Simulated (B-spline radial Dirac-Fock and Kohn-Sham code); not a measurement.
**Electron momentum distribution of Ac¹⁵⁺: Compton profiles**

System: the Ac¹⁵⁺ ion, configuration [Xe] 4f14 5d6.

Model: the impulse approximation on configuration-average Dirac-Fock orbitals. Program: a B-spline atomic structure program. pz is in atomic units of momentum; subshell profiles are per electron, for a selection of subshells; open shells are spread over both j values by their weights.

| pz | J total | J 3s1/2 | J 5p1/2 | J 5p3/2 | J 5d5/2 |
| --- | --- | --- | --- | --- | --- |
| 0 | 5.211 | 0.0613 | 0.161 | 0.174 | 0.144 |
| 0.3 | 5.194 | 0.0612 | 0.161 | 0.174 | 0.144 |
| 0.4 | 5.181 | 0.0611 | 0.161 | 0.174 | 0.144 |
| 0.5 | 5.163 | 0.0610 | 0.161 | 0.174 | 0.144 |
| 0.6 | 5.142 | 0.0609 | 0.160 | 0.173 | 0.144 |
| 0.8 | 5.086 | 0.0606 | 0.159 | 0.171 | 0.144 |
| 1 | 5.012 | 0.0602 | 0.157 | 0.168 | 0.144 |
| 1.2 | 4.918 | 0.0597 | 0.152 | 0.162 | 0.143 |
| 1.4 | 4.803 | 0.0591 | 0.146 | 0.154 | 0.141 |
| 1.6 | 4.669 | 0.0585 | 0.139 | 0.143 | 0.138 |
| 1.8 | 4.517 | 0.0577 | 0.129 | 0.131 | 0.133 |
| 2 | 4.350 | 0.0569 | 0.118 | 0.117 | 0.127 |
| 2.5 | 3.897 | 0.0546 | 0.0869 | 0.0800 | 0.104 |
| 3 | 3.453 | 0.0520 | 0.0575 | 0.0488 | 0.0765 |
| 4 | 2.783 | 0.0458 | 0.0214 | 0.0180 | 0.0302 |
| 5 | 2.371 | 0.0389 | 0.0126 | 0.0138 | 0.0107 |
| 7 | 1.741 | 0.0256 | 0.0107 | 0.00983 | 0.00684 |
| 10 | 1.030 | 0.0116 | 0.00276 | 0.00196 | 0.00333 |
| 15 | 0.5097 | 0.00487 | 0.00117 | 0.00122 | 0.000513 |
| 20 | 0.2902 | 0.00462 | 0.000618 | 0.000431 | 0.000449 |
| 30 | 0.1158 | 0.00204 | 7.89e-05 | 9.14e-05 | 0.000171 |
| 40 | 0.05536 | 0.000463 | 6.73e-05 | 7.61e-05 | 4.18e-05 |
| 60 | 0.01810 | 0.000147 | 2.94e-05 | 2.07e-05 | 2.94e-06 |
| 100 | 0.004177 | 7.86e-05 | 3.57e-06 | 1.39e-06 | < 1e-6 |

J(0) = 5.211. The 5p3/2 subshell gives the largest part, 13 %.

Mean momentum ⟨p⟩ by subshell (a.u.): 1s1/2 105, 2s1/2 37.2, 2p1/2 48.4, 2p3/2 39.8, 3s1/2 18.5, 3p1/2 22.1, 3p3/2 19.5, 3d3/2 23.4, 3d5/2 22.6, 4s1/2 9.86, 4p1/2 11.1, 4p3/2 10.0, 4d3/2 11.2, 4d5/2 10.9, 4f5/2 11.8, 4f7/2 11.7, 5s1/2 4.95, 5p1/2 5.36, 5p3/2 4.92, 5d3/2 5.15, 5d5/2 5.02.

Values without a named source are computed, but for edge energies of neutral atoms, which are taken from tables.
